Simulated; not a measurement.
The numbers below are computed, except where a source is named.
Valence configurations of the bohrium ion Bh+ (all share [Rn]). Code: a radial shooting solver on a logarithmic mesh with Libxc functionals. Model: Dirac Kohn-Sham, BLYP, spin-unpolarised, spherical densities, finite nucleus; open shells fill j = l - 1/2 first; Fermi nuclear charge, rms radius 5.97 fm (estimated from 0.836 A^(1/3) + 0.57 fm). Energies are relative to 5f14 6d4 7s2; eigenvalues in eV.

valence               E (eV)  e(5f5/2)  e(5f7/2)  e(6d3/2)  e(6d5/2)  e(7p1/2)
5f14 6d4 7s2           0.000   -46.131   -42.047   -13.433         -         -
5f14 6d4 7s1.5 7p0.5   2.875   -46.699   -42.614   -13.895         -    -9.092
5f14 6d5 7s1           3.050   -44.666   -40.585   -12.501   -10.788         -
5f14 6d3 7s2 7p1       5.192   -49.319   -45.229   -15.607         -    -9.829
5f14 6d5 7p1           8.653   -45.767   -41.685   -13.403   -11.646    -8.997
5f13 6d5 7s2          32.792   -52.225   -48.012   -14.857   -12.830         -
5f13 6d4 7s2 7p1      36.978   -55.061   -50.845   -16.885         -   -10.065
5f13 6d5 7s1 7p1      38.820   -53.335   -49.122   -15.775   -13.707    -9.650
5f12 6d6 7s2          70.383   -58.338   -53.997   -16.239   -13.987         -
5f12 6d6 7s1.5 7p0.5  73.491   -58.894   -54.553   -16.709   -14.437    -9.637

NIST lists [Rn] 5f14 6d4 7s2 as the ground configuration; this level of theory agrees among the configurations tried. The energies are those of spherical spin-averaged densities, not of single terms.

Time and hardware: 10 timed runs behind this took 0.15 to 0.17 s of wall time each (median 0.16 s), on one thread (processor not recorded).
